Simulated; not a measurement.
Results of a calculation; reference values are marked as such.
Problem. Ionisation of the berkelium ion Bk2+, [Rn] 5f9, to Bk3+, [Rn] 5f8, under several functionals. Dirac Kohn-Sham, spin-unpolarised, spherical densities, finite nucleus; open shells are shared between the two j in proportion to 2j + 1; a radial shooting solver on a logarithmic mesh with Libxc functionals. The NIST Atomic Spectra Database gives 21.6 eV (semi-empirical). Rank these functionals by the error of their Delta-SCF ionisation energy: PBE; PW91; RPBE; LDA (Slater exchange, Perdew-Zunger correlation); exchange-only LDA; OLYP; exchange-only PBE; exchange-only B88; XLYP.

Solution. From best to worst: exchange-only LDA 22.974 eV (+1.374); exchange-only B88 23.045 eV (+1.445); exchange-only PBE 23.065 eV (+1.465); XLYP 24.181 eV (+2.581); RPBE 24.272 eV (+2.672); PBE 24.330 eV (+2.730); PW91 24.404 eV (+2.804); OLYP 24.532 eV (+2.932); LDA (Slater exchange, Perdew-Zunger correlation) 24.585 eV (+2.985). Spin polarisation and multiplet splitting are left out, so open shells lie too high by an amount that depends on their filling. Sharing an open shell by 2j + 1 raises it above the true ground level by a part of the spin-orbit splitting, which enters the differences from NIST.

Beside tabulated values, note that spin-unpolarised runs miss the spin-polarisation part of the exchange energy of open shells.

Cost: 18 timed runs behind this took 0.26 to 0.3 s of wall time each (median 0.28 s), on one thread (processor not recorded).
